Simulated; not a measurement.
Family: H-ended C [110] rods of face-fused adamantane cages. Gas-phase values, no solvent. Each species was relaxed from one start; no search for lower structures was made at this level. Strings in code marks are SMILES. All members: neutral, multiplicity 1. Level: PBE-D3(BJ)/def2-SVP.  The ionisation energy is E(N − 1 electrons) − E(N electrons) at the parent's geometry.

| species | n (atoms other than H) | 1/n | vertical ionisation energy (Delta-SCF) (eV) |
|---|---|---|---|
| C46H52 rod of 10 cages | 46 | 0.0217 | withheld |
| C38H44 rod of 8 cages | 38 | 0.0263 | 7.06 |
| C22H28 rod of 4 cages `C1C2CC3C4CC56CC7CC8C9CC(C2)(C(C14)C85)C3C6C9C7` | 22 | 0.0455 | 7.76 |
| C18H24 rod of 3 cages `C1C2C3CC4CC2C2C5CC6CC(C15)C3C2(C4)C6` | 18 | 0.0556 | 8.05 |
| C14H20 rod of 2 cages `C1C2CC3C4CC5CC(C14)C(C2)C3C5` | 14 | 0.0714 | 8.44 |
| C10H16 rod of 1 cage `C1C2CC3CC1CC(C2)C3` | 10 | 0.1000 | 8.95 |

### Question
Fit vertical ionisation energy (Delta-SCF) = a + b·x to the 5 complete rows by least squares, with x = 1/n. Give a, b and the rms residual, and predict the withheld value.

### Answer
Means of the 5 rows: x̄ = 0.05976, ȳ = 8.052 eV. Σ(x − x̄)² = 0.003095 and Σ(x − x̄)(y − ȳ) = 0.078016, so b = 25.207 and a = ȳ − b·x̄ = 6.546 eV. The rms residual is 0.109 eV. At x = 0.0217, outside the x range of the fitted rows, the line gives 7.09 eV. The run for C46H52 rod of 10 cages gave 6.86 eV, so the line is off by 0.23 eV, more than twice the rms residual.

Codes: unnamed code.
